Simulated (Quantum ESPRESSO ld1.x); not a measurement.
Values are calculated unless marked as measured or tabulated.
Q: The aim is the mendelevium ion Md2+ in [Rn] 5f13. This ld1.x (Quantum ESPRESSO 7.5) run was made with `OMP_NUM_THREADS=1 ld1.x < ld1.in > ld1.out`. Can the result be used? Name any fault.

```
 &input
    zed=101.0,
    iswitch=1,
    rel=2,
    dft='PBESOL',
    config='[Yb] 5f13',
    lsmall=.true.,
    prefix='ld1',
    max_out_wfc=37,
    file_charge='ld1.rho',
 /
```

Output (excerpt):

```
     Program LD1 v.7.5 starts

 %%%%%%%%%%%%%%%%%%%%%%%%%%%%%%%%%%%%%%%%%%%%%%%%%%%%%%%%%%%%%%%%%%%%%%%%%%%%%%
     Error in routine el_config (1):
     wrong core: Yb
 %%%%%%%%%%%%%%%%%%%%%%%%%%%%%%%%%%%%%%%%%%%%%%%%%%%%%%%%%%%%%%%%%%%%%%%%%%%%%%

     stopping ...
```

A: No (refused). The line at issue: config='[Yb] 5f13'. The program stops in el_config with "wrong core: Yb": the cores known are He, Ne, Ar, Kr, Xe, Hg and Rn. The sound input gives -35848.97 hartree.
